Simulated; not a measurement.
Born–Oppenheimer molecular dynamics of GeH3N (5 atoms, charge 0, multiplicity 1). It starts from a relaxed structure.

Method: RKS PBE/def2-SVP.

| Item | Value |
| --- | --- |
| ensemble | NVE (velocity Verlet) |
| time step | 0.25 fs |
| steps asked | 250 |
| starting velocities drawn for | 200 K |
| seed | 769360 |

First frame:

```xyz
5
Properties=species:S:1:pos:R:3
N -0.086 -0.602 0.097
Ge 1.005 0.864 0.264
H 0.184 -1.517 0.471
H -1.002 -0.632 -0.359
H -0.051 1.814 -0.515
```

Q: What does the run give?

A: All steps were run.

```
steps done                                               : 250
time covered                                             : 62.5 fs
mean temperature over the second half                    : 105 K
spread of the potential energy over the second half      : 3.4 meV per atom
mean potential energy of the second half above the start : 7.4 meV per atom
```

The conserved energy stayed within 0.0084 meV per atom of its start (net change 0.005 meV per atom), so the integration is sound. The temperature averaged 0.52 of the 200 K drawn at the start: a run that starts near a minimum puts about half its kinetic energy into the potential. A run of 0.062 ps of so small a system gives no equilibrium averages.

Q: What happens to the structure?

A: The same pairs are bonded in the first frame and the last. Pairs count as bonded within 1.25 times the sum of covalent radii (0.12 Å more for H–H). This is one draw of velocities; another would differ in detail.

Q: How do temperature and energy run in time?

A: 
| time (fs) | T (K) | potential energy less start (eV) | conserved less start (meV/atom) |
| --- | --- | --- | --- |
| 0.0 | 200 | 0.000 | 0.00 |
| 3.0 | 165 | 0.014 | 0.00 |
| 6.0 | 102 | 0.038 | 0.01 |
| 9.0 | 58 | 0.055 | 0.00 |
| 12.0 | 29 | 0.066 | 0.01 |
| 15.0 | 56 | 0.056 | 0.00 |
| 18.0 | 97 | 0.040 | 0.00 |
| 21.0 | 105 | 0.037 | 0.01 |
| 24.0 | 105 | 0.037 | 0.00 |
| 27.0 | 100 | 0.039 | 0.00 |
| 30.0 | 103 | 0.038 | 0.01 |
| 33.0 | 128 | 0.028 | 0.00 |
| 36.0 | 147 | 0.020 | 0.00 |
| 39.0 | 147 | 0.020 | 0.00 |
| 42.0 | 112 | 0.034 | 0.00 |
| 45.0 | 51 | 0.058 | 0.01 |
| 48.0 | 26 | 0.068 | 0.01 |
| 51.0 | 48 | 0.059 | 0.00 |
| 54.0 | 94 | 0.041 | 0.01 |
| 57.0 | 139 | 0.024 | 0.00 |
| 60.0 | 146 | 0.021 | 0.00 |

Time of the run: 2.6 min on 1 thread of Arm Neoverse V2, with other jobs on the host, peak memory 0.084 GiB.
